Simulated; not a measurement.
Several settings on one geometry of BeMeEt (C3H8Be) (that of the charge 0 singlet, PBE-D4/def2-SVP). The program on 4 threads of Arm Neoverse V2 on a shared host; times are rough.

```xyz
12

Be   -0.274   -0.384    0.646
C    -0.295   -0.423    2.327
H    -0.739    0.500    2.765
H     0.726   -0.516    2.760
H    -0.886   -1.276    2.730
C    -0.251   -0.345   -1.044
C     0.560    0.789   -1.708
H    -1.307   -0.307   -1.407
H     0.122   -1.332   -1.412
H     0.526    0.746   -2.819
H     0.185    1.793   -1.417
H     1.632    0.755   -1.421
```

Totals from different functionals, basis sets or treatments of relativity can't be compared as stabilities.

The spins typed aren't always the lowest for that charge.

(1) Give the basis size and estimate the energy, ⟨S²⟩ and time of these runs.

```json
{"run": "1", "method": "UKS ωB97X-V/STO-3G", "charge": "1", "state": "doublet", "further keys": "scf: {lower_state_search: full}; forces asked"}
{"run": "2", "method": "RKS ωB97M-V/cc-pVDZ", "charge": "0", "state": "singlet", "further keys": "scf: {omitted_lower_state_checks: [starts]}"}
{"run": "3", "method": "RKS PBEsol-D4/def2-mTZVPP", "charge": "0", "state": "singlet", "further keys": "accuracy: high; forces asked"}
```

## Answers

(1) 
```csv
run,functions,energy (Eh),⟨S²⟩,wall time
1,28,-131.9119,0.76,11 s
2,96,-133.7860,–,2.9 s
3,108,-133.0649,–,2.9 s
```
